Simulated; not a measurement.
Program: an electronic-structure code. Geometries: PBE0-D4/def2-TZVP. ΔE: electronic, gas phase. CBS: MP2 limit from def2 TZ/QZ plus the TZ coupled-cluster correction, frozen cores. This one scheme is used for every species. Functionals use def2-TZVPP.

Consider the substitution at a C–B bond: `N#CBF` + `[SiH3]S` → `N#CS[SiH3]` + `BF`.

| species | r2SCANh energy (Eh) |
| --- | --- |
| `N#CBF` | -218.14705 |
| `[SiH3]S` | -690.06818 |
| `N#CS[SiH3]` | -782.27716 |
| `BF` | -125.90936 |

**Question.** Work out ΔE.

**Answer.** ΔE = (-782.27716) + (-125.90936) − (-218.14705) − (-690.06818) = 0.02871 Eh = +75.4 kJ/mol. CCSD(T)/CBS gives +78.3 kJ/mol.

**Question.** What do rigid-rotor, harmonic-oscillator terms from PBE0-D4/def2-TZVP frequencies (298.15 K, 1 bar) make of the CCSD(T)/CBS value? (An estimate is asked.)

**Answer.** The program gave: ΔZPE = +0.4 kJ/mol, ΔH = +79.1 kJ/mol, ΔS = -10 J/(mol·K), ΔG = +82.0 kJ/mol.

Largest T1 diagnostic among the species: 0.015.

The D4 term adds −4.4 kJ/mol with B3LYP and −2.4 kJ/mol with PBE0; it sums over pairs of atoms, weighted by their polarisabilities, and B3LYP, whose exchange is more repulsive, gets the larger term. From BLYP to BHLYP (50 % exact exchange), in def2-TZVPP and without D4, ΔE moves by +6.9 kJ/mol. In def2-TZVPP, CCSD(T) changes the Hartree–Fock value by −9.4 kJ/mol (the triples alone add −3.5 kJ/mol) and MP2 changes it by −15.1 kJ/mol.

B3LYP here is the variant with VWN-RPA as its local correlation; programs differ in this.

Wall times of runs on species here (4 to 7 atoms): PBE0-D4/def2-TZVPP single point (4 runs), 0.3 to 2.8 s each; PBE0-D4/def2-TZVP relaxation (4 runs), 1.9 to 36 s each; CCSD(T)/def2-TZVPP single point (4 runs), 0.8 to 26 s each; PBE0-D4/def2-TZVP vibrational analysis (4 runs), 2.1 to 98 s each. They ran on 2 threads of Intel Xeon Platinum 8488C (where recorded). Some hosts were shared, so the times are rough. The program was a development build.
